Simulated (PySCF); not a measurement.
Protons, H atoms and electrons added to or taken from c1ccncc1. All species are isolated molecules in the gas phase. One relaxed conformer stands for each flexible species; it need not be the lowest. Strings in code marks are SMILES.

All values below come from PBE0-D4/def2-TZVP run with PySCF. All candidates: charge +1, multiplicity 1. Delta-SCF ions had no search for a lower state. Excitations are Tamm–Dancoff values on a coarser integration grid. The basis has no diffuse functions, so Rydberg states are missing or too high.

```json
{
  "T1 excitation (TDA)": "1.33 eV",
  "HOMO": "-13.27 eV",
  "vertical ionisation energy (Delta-SCF)": "15.36 eV"
}
```

Task: Say which member has these values.
(A) `C1=CN=C[CH+]C1` (not the most basic site)
(B) `C1=CC[N+]C=C1` (not the most basic site)
(C) `C1=CN=CC[CH+]1` (not the most basic site)
(D) `c1cc[nH+]cc1`

Result: A, `C1=CN=C[CH+]C1` (not the most basic site). The others give `c1cc[nH+]cc1`: 4.09 eV, -13.43 eV, 15.54 eV; `C1=CN=CC[CH+]1` (not the most basic site): 2.33 eV, -13.23 eV, 15.41 eV; `C1=CC[N+]C=C1` (not the most basic site): 1.78 eV, -13.28 eV, 15.37 eV
